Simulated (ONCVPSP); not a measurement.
# Building the ONCV potential for curium (Cm) (LDA (Perdew-Wang 92), scalar-relativistic).

ONCVPSP 4.0.1 input, shortened (lines: element, Z, core and valence counts, functional; n l f; lmax; l rc ep ncon nbas qcut; lloc lpopt rc5 dvloc0; l nproj debl; icmod fcfact rcfact), LDA (Perdew-Wang 92), scalar-relativistic:

```
  Cm 96.00   13    5  -001012      upf
    1    0    2.00
    2    0    2.00
    2    1    6.00
    3    0    2.00
    3    1    6.00
    3    2   10.00
    4    0    2.00
    4    1    6.00
    4    2   10.00
    4    3   14.00
    5    0    2.00
    5    1    6.00
    5    2   10.00
    5    3    7.00
    6    0    2.00
    6    1    6.00
    6    2    2.00
    7    0    1.00
    3
    0    2.10    0.00    4    7    6.70
    1    1.90    0.00    4    7    4.80
    2    3.10    0.00    4    9    4.90
    3    1.30    0.00    5    9   13.40
    4    5    1.15    0.00
    0    2    1.90
    1    2    4.00
    2    2    2.70
    3    1    1.50
    3    3.75    1.75
```

All-electron outer shells of the reference configuration (LDA (PZ), scalar-relativistic, ld1.x):

```tsv
shell	level (eV)	outermost node (bohr)	outermost maximum (bohr)
5d	-120.30	0.40	0.73
6s	-55.50	0.71	1.23
6p	-25.38	0.82	1.49
5f	-6.18	0.40	0.91
7s	-4.47	1.60	3.23
6d	-1.81	0.98	2.31
```

Question: Estimate the cutoffs (Ha) at which the residual kinetic energy of the hardest occupied pseudo-wave falls to 1 and 0.1 mHa per electron.

Answer: 68 Ha and 77 Ha.

Question: Does the potential have ghost states?

Answer: Ghosts flagged at negative energy: s at -249.1 eV; GHOST(+) flagged for p at 36.6 eV, d at 94.6 eV. A true bound ghost makes a file unfit for plane-wave use.

Question: Which valence shell sets the plane-wave cutoff?

Answer: 5f: 68 Ha for 1 mHa per electron, against 20 Ha for 6p.

Question: Tests: 5f7 6s2 6p6 6d1 7s2; 5f7 6s2 6p6 6d1 7s1; 5f7 6s2 6p6 6d1 7s0; 5f7 6s2 6p6 6d1.5 7s1.5. Which has the largest error in its energy relative to the reference configuration, and how large is it?

Answer: 5f7 6s2 6p6 6d1 7s0, with -13 meV (all-electron minus pseudo) on +17.92 eV.

Run time: the ONCVPSP run behind this took 5.4 s on one thread (processor not recorded).
